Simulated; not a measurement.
Reaction (substitution at a C–O bond): `C[O][Mg][SH]` + `[OH][Ti]([F])([F])[SeH]` → `C[Se][Ti]([OH])([F])[F]` + `[OH][Mg][SH]`

Computed with an electronic-structure code on PBE0-D4/def2-TZVP structures; ΔE is electronic, products minus reactants. CBS: MP2 limit from def2 TZ/QZ plus the TZ coupled-cluster correction, frozen cores. DFT in def2-TZVPP. B3LYP here is the variant with VWN-RPA as its local correlation; programs differ in this. For Mg, Se, Ti outer-core shells are correlated without core-valence functions, which leaves a few kJ/mol of doubt a bond. Scalar relativity is left out up to krypton. Each species was taken in one conformer, which may not be the lowest.

| level | ΔE (kJ/mol) | difference from CCSD(T)/CBS |
| --- | --- | --- |
| PBE-D4 | -51.4 | 4.2 |
| r2SCAN-D4 | -50.3 | 5.3 |
| PBE0-D4 | -49.6 | 6.0 |
| B3LYP-D4 | -48.4 | 7.2 |
| ωB97X-V | -45.9 | 9.7 |
| ωB97M-V | -49.3 | 6.3 |
| B2PLYP | -49.6 | 6.0 |
| PBE | -48.0 | 7.6 |
| r2SCAN | -49.5 | 6.1 |
| PBE0 | -46.6 | 9.0 |
| B3LYP | -42.7 | 12.9 |
| HF/def2-TZVPP | -31.7 | 23.9 |
| MP2/def2-TZVPP | -61.7 | -6.1 |
| SCS-MP2/def2-TZVPP | -54.7 | 0.9 |
| CCSD/def2-TZVPP | -48.9 | 6.7 |
| CCSD(T)/def2-TZVPP | -52.6 | 3.0 |
| HF/def2-QZVPP | -30.5 | 25.1 |
| MP2/def2-QZVPP | -63.0 | -7.4 |
| SCS-MP2/def2-QZVPP | -56.1 | -0.5 |
| HF/CBS(def2) | -30.4 | 25.2 |
| MP2/CBS(def2) | -64.7 | -9.1 |
| CCSD/CBS(def2) | -51.9 | 3.7 |
| CCSD(T)/CBS | -55.6 | 0 |

Largest T1 diagnostic among the species: 0.023, so the coupled-cluster value is less sure than usual.

The D4 term adds −5.6 kJ/mol with B3LYP and −3.0 kJ/mol with PBE0; it sums over pairs of atoms, weighted by their polarisabilities, and B3LYP, whose exchange is more repulsive, gets the larger term. In def2-TZVPP, CCSD(T) changes the Hartree–Fock value by −20.9 kJ/mol (the triples alone add −3.7 kJ/mol) and MP2 changes it by −30.0 kJ/mol.

CCSD(T)/CBS has its own doubt, a few kJ/mol and more with outer-core shells, so smaller differences from it don't rank the levels.

Wall-clock times of runs on species here (5 to 10 atoms): PBE-D4/def2-TZVPP single point (4 runs), 1.1 to 4 s each on 2 threads, plus one NVIDIA H100 GPU for one of the runs; B3LYP-D4/def2-TZVPP single point (4 runs), 1.4 to 8.5 s each on 2 threads, plus one NVIDIA H100 GPU for one of the runs; wB97M-V/def2-TZVPP single point (4 runs), 4.5 to 20 s each on 2 threads, plus one NVIDIA H100 GPU for one of the runs; PBE0-D4/def2-TZVP vibrational analysis (2 runs), 24 to 52 s each on 2 threads. The processor was AMD EPYC 7R13 (where recorded). Some hosts and some GPUs were shared with other jobs. The program was a development build.
